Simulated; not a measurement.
Computed with an electronic-structure code on PBE0-D4/def2-TZVP structures; ΔE is electronic, products minus reactants. CCSD(T)/CBS adds triple-zeta CCSD(T) − MP2 to the extrapolated MP2 energy (def2 sets, frozen cores). This one scheme is used for every species. Functionals use def2-TZVPP. B3LYP here is the variant with VWN-RPA as its local correlation; programs differ in this. One conformer a species, not always the lowest.

`B[C](=C)[AlH][CH3]` + H₂ → `BC=C` + `[CH3][AlH2]`  (hydrogenolysis of a C–Al bond)

Is it downhill or uphill in electronic energy at CCSD(T)/CBS, and by how much? (An estimate is asked.)

Computed: Downhill: ΔE = -12.2 kJ/mol.

What do these levels give: B3LYP-D4, ωB97M-V, r2SCAN, HF/def2-TZVPP, HF/def2-QZVPP, MP2/CBS(def2)? (Best estimate.)

Computed: B3LYP-D4 -15.4, ωB97M-V -14.4, r2SCAN -13.5, HF/def2-TZVPP -40.3, HF/def2-QZVPP -40.2, MP2/CBS(def2) -4.9 kJ/mol.

Largest T1 diagnostic among the species: 0.011.

In def2-TZVPP, CCSD(T) changes the Hartree–Fock value by +26.3 kJ/mol (the triples alone add +5.9 kJ/mol) and MP2 changes it by +33.6 kJ/mol. The D4 term adds +11.1 kJ/mol with B3LYP and +6.3 kJ/mol with PBE0; it sums over pairs of atoms, weighted by their polarisabilities, and B3LYP, whose exchange is more repulsive, gets the larger term.

Wall-clock times of runs on species here (2 to 13 atoms): PBE0-D4/def2-TZVPP single point (4 runs), 0.05 to 2.9 s each on 2 to 4 threads; CCSD(T)/def2-QZVPP single point (2 runs), 0.15 s to 6.2 min each on 2 threads. The processor was Arm Neoverse V1 (where recorded). Some hosts were shared, so the times are rough. The program was a development build.
